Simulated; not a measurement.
Input (PBE0/def2-TZVP):

Input:
```yaml
crystal:
  periodic: [false, false, false]
  atoms:
    - {symbol: Be, position_ang: [-0.46050688, 0.43378722, 0.14030221]}
    - {symbol: Br, position_ang: [0.94825636, -0.85340450, -0.31289798]}
    - {symbol: S, position_ang: [-1.81264703, 1.70192994, 0.55559656]}
    - {symbol: H, position_ang: [-2.34459255, 0.90312952, 1.50067542]}
basis:
  gaussian:
    orbitals: def2-TZVP
hamiltonian:
  xc: {name: PBE0}
relax: {f_tol: 0.003, max_steps: 100}
```

End of the output:

```
relax step   3: F+E_penalty+E_count = -81290.05371341 eV  Δ(F+E_penalty+E_count) = -3.502e-5 eV  max|allowed force component| = 3.833e-3 eV/Å  Δτ_max = 0.0045 Å  (30 SCF iters, accepted)
these checks for a lower state are left out or cut short: starts, cluster_reference, orbital_swaps, neighbouring_geometries, increment
integrals: 0.04 GiB planned
869 factors; their error is unknown
mean field: 0.35 GiB planned
mean field -81290.05371981 eV, -2987.3543738257 hartree, gradient 2.6e-5 eV, S^2 0.000000; 0 other end points of the search recorded, 0 dependent functions left out
the calculation of the forces begins
reference -81290.05374429 eV, -2987.3543747252 hartree; 28, 28 occupied and 82, 82 virtual orbitals, 869 factors
relax step   4: F+E_penalty+E_count = -81290.05371981 eV  Δ(F+E_penalty+E_count) = -6.402e-6 eV  max|allowed force component| = 6.088e-3 eV/Å  Δτ_max = 0.0032 Å  (30 SCF iters, accepted)
these checks for a lower state are left out or cut short: starts, cluster_reference, orbital_swaps, neighbouring_geometries, increment
integrals: 0.04 GiB planned
869 factors; their error is unknown
mean field: 0.35 GiB planned
mean field -81290.05372132 eV, -2987.3543738812 hartree, gradient 2.6e-5 eV, S^2 0.000000; 0 other end points of the search recorded, 0 dependent functions left out
the calculation of the forces begins
reference -81290.05374580 eV, -2987.3543747807 hartree; 28, 28 occupied and 82, 82 virtual orbitals, 869 factors
relax step   5: F+E_penalty+E_count = -81290.05372132 eV  Δ(F+E_penalty+E_count) = -1.510e-6 eV  max|allowed force component| = 4.193e-4 eV/Å  Δτ_max = 0.0006 Å  (30 SCF iters, accepted)
integrals: 0.04 GiB planned
869 factors; their error is unknown
mean field: 0.35 GiB planned
mean field evaluation 64: about -81290.0536 eV, gradient 4.2e-1 eV
mean field -81290.05372132 eV, -2987.3543738812 hartree, gradient 2.6e-5 eV, S^2 0.000000; 1 other end points of the search recorded, 0 dependent functions left out
the calculation of the forces begins
reference -81290.05374580 eV, -2987.3543747807 hartree; 28, 28 occupied and 82, 82 virtual orbitals, 869 factors
Total energy: -81290.05374580 eV, -2987.3543747807 hartree
Atom 0 at    -0.462834     0.439135     0.139110 Å, force     0.000419    -0.000351    -0.000154 eV/Å
Atom 1 at     0.940557    -0.852996    -0.306430 Å, force    -0.000272     0.000253     0.000084 eV/Å
Atom 2 at    -1.814444     1.705422     0.555060 Å, force    -0.000042     0.000150    -0.000054 eV/Å
Atom 3 at    -2.332770     0.893881     1.495936 Å, force    -0.000106    -0.000052     0.000124 eV/Å
Dipole moment:    -0.104214    -0.056426     0.124874 e Å
```
